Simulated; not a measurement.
Results of a calculation; reference values are marked as such.
Te XIV, 39 electrons, occupied as [Ar] 3d10 4s1 4p6 4d(3/2: 4, 5/2: 0) (not the ground configuration).

Level of theory: Dirac Kohn-Sham, PBE, spin-unpolarised, spherical densities, finite nucleus; Fermi nuclear charge, rms radius 4.7423 fm (a radial shooting solver on a logarithmic mesh with Libxc functionals).

Energy parts (eV):
part                       energy
total                 -183222.880
kinetic                193852.509
electron-nucleus      -434049.243
Hartree                 61486.610
exchange-correlation    -4512.756

Orbitals (lengths in bohr, moments of r in powers of bohr; <r^-3> diverges for s and p1/2; r(90%) holds 90 % of the orbital's charge):
| orbital | occ. | eigenvalue (eV) | r(90%) | <r^-3> | <r> | small-component weight |
|---|---|---|---|---|---|---|
| 1s1/2 | 2 | -31895.17 | 0.0500 | - | 0.02781 | 3.66e-02 |
| 2s1/2 | 2 | -5134.442 | 0.185 | - | 0.1194 | 7.81e-03 |
| 2p1/2 | 2 | -4829.405 | 0.165 | - | 0.1008 | 7.83e-03 |
| 2p3/2 | 4 | -4554.780 | 0.173 | 4909 | 0.1064 | 7.45e-03 |
| 3s1/2 | 2 | -1244.488 | 0.472 | - | 0.3207 | 2.31e-03 |
| 3p1/2 | 2 | -1119.254 | 0.467 | - | 0.3109 | 2.25e-03 |
| 3p3/2 | 4 | -1067.598 | 0.483 | 943.0 | 0.3221 | 2.15e-03 |
| 3d3/2 | 4 | -847.4509 | 0.460 | 150.5 | 0.2925 | 2.04e-03 |
| 3d5/2 | 6 | -836.5888 | 0.464 | 139.7 | 0.2961 | 2.01e-03 |
| 4s1/2 | 1 | -419.5941 | 1.03 | - | 0.7237 | 7.34e-04 |
| 4p1/2 | 2 | -374.1329 | 1.07 | - | 0.7439 | 6.86e-04 |
| 4p3/2 | 4 | -362.4811 | 1.10 | 214.7 | 0.7647 | 6.60e-04 |
| 4d3/2 | 4 | -287.1783 | 1.19 | 30.03 | 0.8099 | 5.63e-04 |
| 4d5/2 | 0 | -285.0307 | 1.20 | 27.85 | 0.8162 | 5.57e-04 |

The highest occupied level is 4d3/2 at -287.18 eV. Summed over all electrons, <r^2> = 9.569 bohr^2, which gives a Langevin (diamagnetic) susceptibility term of -7.58 x 10^-6 cm^3/mol.

The calculation behind this took 0.13 s on one thread (processor not recorded).
